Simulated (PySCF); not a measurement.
PySCF input:

```python
from pyscf import gto, scf, dft

mol = gto.M(
    atom='''
    Ga    0.03908312    0.00901922    0.02739589
    H    -0.34102489   -1.49850867   -0.35503713
    H    -0.87055175    1.21891281   -0.49423555
    ''',
    basis='def2-tzvpd',
    charge=-1,
    spin=0,
    verbose=4,
)

mf = dft.RKS(mol, xc='m062x').density_fit(auxbasis='def2-universal-jkfit')
mf.grids.level = 4
mf.conv_tol = 1e-9
mf.max_cycle = 100
mf.max_memory = 1500
mf.kernel()
if not mf.converged:
    mf = mf.newton()
    mf.kernel(mf.make_rdm1())
mf.analyze()
```

Q: What final total energy does it print?

A: -1925.99334 Eh (M06-2X/def2-TZVPD).

This state (charge -1, singlet) is run at the relaxed geometry of the species with charge 0 and multiplicity 2.
